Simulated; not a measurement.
InCl3 adduct: PBE-D4/def2-TZVP single points on relaxed structures, gas phase. Core potentials for In, no spin–orbit coupling. Binding counts from free atoms in the multiplicity of their measured ground term, without zero-point energy. The structures are stationary points that may keep the symmetry of their start. Remarks come from the PBE and PBE0 runs and from stability tests at other levels; not every state was tested. HOMO above LUMO (over both spins in singlets and doublets, within one spin in higher multiplets; at PBE or PBE0), or a gap under 0.15 eV within one spin, warns that the state may not be the lowest or that an electron is smeared out.

```csv
species,atoms,state,geometry,HOMO (eV),LUMO (eV),gap (eV),vertical IE (eV),vertical triplet (eV),binding per atom (eV),point group (within 0.1 Å),remarks
In(H2S)Cl3 (InH2SCl3),7,singlet,B3LYP-D4/def2-SVP,-7.47,-3.28,4.18,10.05,4.26,2.71,Cs,"gap within one spin near zero at PBE or PBE0 (+1 doublet), gap within one spin near zero at PBE or PBE0 (triplet)"
In(pzH)Cl3 (C3H4Cl3InN2),13,singlet,PBE-D4/def2-SVP,-7.19,-2.83,4.36,9.57,4.74,4.20,Cs,"gap within one spin near zero at PBE or PBE0 (+1 doublet), gap within one spin near zero at PBE or PBE0 (triplet)"
In(PMe3)Cl3 (C3H9Cl3InP),17,singlet,PBE0-D4/def2-SVP,-6.75,-2.29,4.46,9.06,4.46,3.64,–,gap within one spin near zero at PBE or PBE0 (triplet)
In(IMe)Cl3 (C5H8Cl3InN2),19,singlet,PBE-D4/def2-SVP,-6.65,-2.24,4.41,8.97,4.47,4.23,–,"gap within one spin near zero at PBE or PBE0 (+1 doublet), gap within one spin near zero at PBE or PBE0 (triplet)"
```

Task: Estimate the rows for In(SeMe2)Cl3 (C2H6Cl3InSe) (singlet, B3LYP-D4/def2-SVP geometry); In(py)Cl3 (C5H5Cl3InN) (singlet, PBE-D4/def2-SVP geometry).

Result: 
```json
{"species": "In(SeMe2)Cl3 (C2H6Cl3InSe)", "atoms": "13", "state": "singlet", "geometry": "B3LYP-D4/def2-SVP", "HOMO (eV)": "-7.05", "LUMO (eV)": "-2.95", "gap (eV)": "4.09", "vertical IE (eV)": "9.40", "vertical triplet (eV)": "4.12", "binding per atom (eV)": "3.44", "point group (within 0.1 Å)": "–", "remarks": "gap within one spin near zero at PBE or PBE0 (+1 doublet), gap within one spin near zero at PBE or PBE0 (triplet)"}
{"species": "In(py)Cl3 (C5H5Cl3InN)", "atoms": "15", "state": "singlet", "geometry": "PBE-D4/def2-SVP", "HOMO (eV)": "-7.03", "LUMO (eV)": "-3.40", "gap (eV)": "3.63", "vertical IE (eV)": "9.50", "vertical triplet (eV)": "4.16", "binding per atom (eV)": "4.52", "point group (within 0.1 Å)": "Cs", "remarks": "gap within one spin near zero at PBE or PBE0 (+1 doublet), gap within one spin near zero at PBE or PBE0 (triplet)"}
```

The gap (eV) runs from 3.63 (In(py)Cl3) to 4.46 (In(PMe3)Cl3). The vertical IE (eV) runs from 8.97 (In(IMe)Cl3) to 10.05 (In(H2S)Cl3). The vertical triplet (eV) runs from 4.12 (In(SeMe2)Cl3) to 4.74 (In(pzH)Cl3).

Wall times, where recorded: PBE-D4/def2-TZVP single point (19 runs, 7 to 19 atoms), 2.2 to 97 s each on 2 to 4 threads, plus one NVIDIA H100 GPU for 3 of the runs; B3LYP-D4/def2-SVP relaxation (2 runs, 7 to 13 atoms), 8 to 40 s each on 2 to 4 threads; PBE0-D4/def2-TZVP single point (6 runs, 7 to 19 atoms), 4 to 42 s each on 2 to 4 threads, plus one NVIDIA H100 GPU for one of the runs; PBE-D4/def2-SVP relaxation (3 runs, 13 to 19 atoms), 22 s to 1.8 min each on 4 threads; PBE0-D4/def2-SVP relaxation (17 atoms), 86 s on 4 threads. They ran on 2 to 4 threads of various AMD EPYC, Arm Neoverse and Intel Xeon processors, plus one NVIDIA H100 GPU for 4 of the runs. Launch command of the longest: `dft run in.yaml --threads 4 --pin off --events-out ev --progress --plain --max-ram 4787MiB`. Each time covers all that its run computed. The hosts and some GPUs were shared with other jobs. The program was a development build.
